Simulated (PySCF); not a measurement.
## Ionisation energy of Cf⁵⁵⁺ by level of theory

Cf⁵⁵⁺ [Kr] 4d7 (4F) → Cf⁵⁶⁺ [Kr] 4d6 (5D), as a difference of total energies. Computed with PySCF 2.14 in an even-tempered Gaussian basis (18 s from 7.7 bohr⁻², ratio 2.5; 14 p from 10 bohr⁻², ratio 2.5; 8 d from 10 bohr⁻², ratio 2.5; 4 f from 47 bohr⁻², ratio 2.7; 3 g from 70 bohr⁻², ratio 2.7), with scalar relativity by spin-free X2C-1e. Correlated levels: outer shells: [Ar] 3d10 frozen; virtual orbitals above 40 to 60 times the deepest correlated orbital energy dropped. The calculations carry no spin-orbit coupling.

| method | ionisation energy (eV) |
| --- | --- |
| UHF | 3449.9 |
| LDA | 3451.8 |
| PBE | 3452.1 |
| PBE0 | 3452.1 |
| r2SCAN | 3451.9 |
| MP2 (outer shells) | 3450.1 |
| SCS-MP2 (outer shells) | 3450.2 |

Spin-orbit coupling is strong in these open shells (close to jj coupling). The scalar numbers leave it out and a first-order estimate fails, so it can dominate the gap to the real levels.

Breit and QED terms and the two-electron picture change are absent.

For comparison: 3424 ± 5 eV (theoretical estimate listed by NIST; NIST Atomic Spectra Database, ionization energies).
